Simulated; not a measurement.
Consider the formal exchange of groups at the Se–C bond: `FC1([SeH])C[SiH2]1` + `N=C=CF` → `N=C=C(F)[SeH]` + `FC1C[SiH2]1`.

Computed with an electronic-structure code on PBE0-D4/def2-TZVP structures; ΔE is electronic, products minus reactants. CCSD(T)/CBS adds triple-zeta CCSD(T) − MP2 to the extrapolated MP2 energy (def2 sets, frozen cores). Functionals use def2-TZVPP. For Se outer-core shells are correlated without core-valence functions, which leaves a few kJ/mol of doubt a bond. Scalar relativity is left out up to krypton. One conformer a species, not always the lowest.

Task: Is it downhill or uphill in electronic energy at CCSD(T)/CBS, and by how much? (Best estimate.)

Result: Computed: Uphill: ΔE = +2.3 kcal/mol.

Task: What do these levels give: ωB97M-V, PBE, HF/def2-QZVPP, MP2/def2-QZVPP, HF/CBS(def2), CCSD/CBS(def2)? (Best estimate.)

Result: Computed: ωB97M-V 1.3, PBE -0.8, HF/def2-QZVPP 0.8, MP2/def2-QZVPP 2.0, HF/CBS(def2) 0.8, CCSD/CBS(def2) 2.2 kcal/mol.

Largest T1 diagnostic among the species: 0.014.

The D4 term adds +1.0 kcal/mol with B3LYP and +0.5 kcal/mol with PBE0; it sums over pairs of atoms, weighted by their polarisabilities, and B3LYP, whose exchange is more repulsive, gets the larger term.

B3LYP here is the variant with VWN-RPA as its local correlation; programs differ in this.

Wall times of runs on species here (6 to 10 atoms): PBE0-D4/def2-TZVPP single point (4 runs), 0.9 to 4.2 s each; PBE0-D4/def2-TZVP vibrational analysis (3 runs), 27 s to 3.4 min each. They ran on 2 to 4 threads of various Arm Neoverse and Intel Xeon processors (where recorded). Some hosts were shared, and the program was a development build.
